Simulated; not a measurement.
Q: Species: Sg4+. Configuration: [Rn] 5f14 6d2 (the NIST ground configuration). Method: scalar-relativistic Kohn-Sham, r2SCAN, spin-polarised, spherical densities, finite nucleus; open shells are filled with parallel spins first (spin-orbit coupling, left out, can overturn this in heavy ions); meta-GGA in the generalised Kohn-Sham scheme; Fermi nuclear charge, rms radius 5.97 fm (estimated from 0.836 A^(1/3) + 0.57 fm); computed with a radial shooting solver on a logarithmic mesh with Libxc functionals. Some entries of the table are withheld. Estimate them.

orbital  occ.  eigenvalue (eV)  r(max) (bohr)
1s down     1        -165911.5       0.006074
1s up       1        -165911.5       0.006074
2s up       1        -32961.73        0.03812
2s down     1        -32961.64        0.03812
2p up       3        -25697.19        0.03432
2p down     3        -25697.11        0.03432
3s up       1        -8737.725         0.1093
3s down     1        -8737.724         0.1093
3p up       3        -6776.913         0.1160
3p down     3        -6776.910         0.1160
3d up       5        -5438.997        0.09582
3d down     5        -5438.955        0.09582
4s up       1        -2449.572         0.2424
4s down     1        -2449.524         0.2424
4p up       3        -1811.995         0.2664
4p down     3        -1811.964         0.2664
4d up       5        -1299.718         0.2690
4d down     5        -1299.671         0.2690
4f up       7        -803.0977         0.2286
4f down     7        -803.0498         0.2286
5s up       1        -625.9807         0.4887
5s down     1        -625.8188         0.4887
5p up       3        -419.1928         0.5521
5p down     3        -419.0726         0.5522
5d up       5        -237.8898         0.6103
5d down     5        -237.8031         0.6104
6s up       1        -133.2120          1.001
6s down     1        -132.6249         0.9993
6p up       3         -82.1249          1.216
6p down     3         -80.6701          1.209
5f up       7         -71.2364            (1)
5f down     7         -70.9186            (2)
6d up       2         -40.8734            (3)
6d down     0         -38.4351            (4)

A: 
(1) 5f up r(max) (bohr): 0.7018
(2) 5f down r(max) (bohr): 0.7015
(3) 6d up r(max) (bohr): 1.611
(4) 6d down r(max) (bohr): 1.589

The run behind this took 0.35 s of wall time on one thread (processor not recorded).
